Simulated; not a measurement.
Geometry optimisation, RKS PBE-D4/def2-SVP.

Input file:

```yaml
crystal:
  periodic: [false, false, false]
  atoms:
    - { symbol: C, position_ang: [0.13286, 0.14776, -0.69426] }
    - { symbol: C, position_ang: [0.4156, -1.0925, -0.43348] }
    - { symbol: S, position_ang: [0.11295, -0.55145, 1.23948] }
    - { symbol: Si, position_ang: [-1.19818, 1.18398, 0.11619] }
    - { symbol: H, position_ang: [0.87187, -1.99442, -0.75948] }
    - { symbol: H, position_ang: [-0.33511, 2.30662, 0.53155] }
basis:
  gaussian: { orbitals: def2-SVP }
hamiltonian:
  xc: pbe
  dispersion: d4
relax:
  f_tol: 0.02
  max_steps: 40
```

Command:

```bash
$ dft run input.yaml --threads 1 --pin off --max-ram 2048MiB --backend cpu --events-out ev --progress --plain --runs-dir out
```

Q: Where does it end, and by what steps?

A: The run converged. After 5 steps the energy has fallen by 0.116 eV; C2 moved furthest, 0.09 Å.

```tsv
step	energy less start (eV)	largest force component (eV/Å)	accepted
0	0.0000	1.124	yes
1	-0.1031	0.341	yes
2	-0.1132	0.231	yes
3	-0.1143	0.208	yes
4	-0.1152	0.050	yes
5	-0.1158	0.017	yes
```

```xyz
6
Properties=species:S:1:pos:R:3
C 0.114 0.147 -0.694
C 0.502 -1.079 -0.429
S 0.077 -0.526 1.261
Si -1.244 1.175 0.128
H 0.856 -2.046 -0.798
H -0.305 2.329 0.532
```

Whether the end is a true minimum wasn't checked by a vibrational analysis.

Run time: 13 s on 1 thread of Arm Neoverse V2, with other jobs on the host, peak memory 0.14 GiB.
